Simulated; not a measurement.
Results at the PBE0-D4/def2-TZVP geometry: HOMO–LUMO gap (PBE0/def2-TZVPP) 6.34 eV; LUMO energy (ωB97M-V/def2-TZVPP) 1.55 eV; HOMO–LUMO gap (PBE/def2-TZVPP) 4.18 eV.

(1) Which molecule gave them?
A. `CCOCOCC`
B. `Cc1cccc2cccnc12`
C. `CC1CCCCN1`
D. `c1ccc2c(c1)COC2`

Results:

(1) D. The others give `CC1CCCCN1`: 7.38, 2.62, 5.19; `CCOCOCC`: 9.03, 2.83, 6.62; `Cc1cccc2cccnc12`: 5.08, 0.42, 3.37.

Wall-clock times of runs on species here: PBE0-D4/def2-TZVP relaxation (4 runs), 14 to 40 s each. They ran on one NVIDIA H100 GPU, with 2 to 4 threads of AMD EPYC 7R13. Shared hosts and GPUs; development build.
